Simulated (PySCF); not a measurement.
**Correlation energy of U⁷⁸⁺ (uranium, charge +78)**

[Ne] 3s2 3p2, high-spin 3P determinant. Calculation: PySCF 2.14, in an uncontracted even-tempered set (16 s from 27 bohr⁻², ratio 2.5; 13 p from 36 bohr⁻², ratio 2.5; 4 d from 130 bohr⁻², ratio 2.7; 4 f from 200 bohr⁻², ratio 2.7); scalar relativity by spin-free X2C-1e. Frozen: 1s2; 12 electrons correlated; the 18 highest virtual orbitals of each spin left out.

| level | correlation energy (mhartree) |
| --- | --- |
| CCSD | -572.63 |
| (T) | -0.24 |
| CCSD(T) | -572.87 |

Diagnostics: T1 = 0.00013, D1 = 0.0006, largest double amplitude 0.018.

Is a single reference adequate?

Yes, within this model without spin-orbit coupling: T1 lies below 0.03 and no double amplitude reaches 0.07.

At this charge the one-electron X2C treatment keeps the bare 1/r₁₂, with no two-electron picture change or Breit term. The effect here is smaller than on the frozen 1s shell; and a scalar Hamiltonian misses the large spin-orbit splitting of the p shells.

Spin-orbit coupling is strong in this species, so the high-spin LS determinant is a model state.
